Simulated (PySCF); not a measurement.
Calculated NMR data

How the numbers were obtained: coordinates at the GFN2-xTB level, NMR shieldings at PBE0/pcSseg-1/GIAO, in PySCF 2.14 (averaged over atoms made equivalent by symmetry, fast rotation or ring inversion, non-relativistic Hamiltonian, no solvent, a single conformation).

δ = σ(ref) − σ, references computed at the same level: TMS for 1H (σref 31.72) and 13C (σref 186.93). Splittings of carbon signals by F and P are missing where no couplings were computed. Where no couplings were computed, multiplicities follow the n + 1 count of equivalent neighbours, and m marks all less simple cases (inequivalent or close neighbours, rings, F or P nearby). Shifts are as computed. Against solution values, carbons near 30 ppm lie about +3 ppm off and those near 130 ppm about +5 ppm. Of 1309 compounds with measured shifts, 239 miss one by over three times the rms of a fit or turn the order of signals round; such compounds aren't used in these exercises.

**1.** `C[SiH2][C@H](F)C#C[SiH2]P`, C4H10FPSi2. 1H NMR (600 MHz, computed): δ 5.49 (m, 1H), 5.08 (m, 1H), 4.69 (m, 1H), 4.40 (m, 1H), 4.25 (m, 1H), 1.16 (m, 2H), 0.29 (m, 3H). 13C{1H} NMR (computed): δ 115.7, 97.5, 80.3, -8.3.

**2.** `CC#C[Si@@H]1C[Si@H](F)[SiH2]1`, C4H9FSi3. 1H NMR (600 MHz, computed): δ 6.25 (m, 1H), 5.08 (m, 1H), 4.57 (m, 1H), 4.32 (m, 1H), 2.16 (s, 3H), 1.38 (m, 1H), 1.11 (m, 1H). 13C{1H} NMR (computed): δ 118.1 (C), 83.2 (C), 19.5 (CH2), 6.4 (CH3).

**3.** SMILES C#C[Si@H]1C=C(OC=O)[SiH2]O1, C5H6O3Si2. 1H NMR (600 MHz, computed): δ 8.11 (s, 1H), 6.50 (d, 1H), 5.40 (m, 1H), 5.31 (m, 1H), 5.25 (m, 1H), 1.98 (d, 1H). 13C{1H} NMR (computed): δ 171.0, 167.8, 130.1, 101.9, 89.6.

**4.** SMILES CC#CC1C(=O)C=CC1=O, C8H6O2. 1H NMR (600 MHz, computed): δ 7.28 (s, 2H), 3.37 (s, 1H), 1.98 (s, 3H). 13C{1H} NMR (computed): δ 202.9 (C), 156.6 (CH), 88.4 (C), 78.5 (C), 45.4 (CH), 4.6 (CH3).

**5.** SMILES C#CC(=C=CC)C#C, C8H6. 1H NMR (600 MHz, computed): δ 5.91 (m, 1H), 2.64 (s, 2H), 1.91 (m, 3H). 13C{1H} NMR (computed): δ 235.9 (C), 97.7 (CH), 89.5 (CH), 80.3 (C), 79.2 (C), 17.4 (CH3).

Run times: 5 timed runs behind this (PBE0/pcSseg-1 NMR shielding; inputs of 14 to 18 atoms) took 25 to 70 s of wall time each (median 46 s), on one thread of various Arm Neoverse processors. The hosts were shared, so the times are rough.
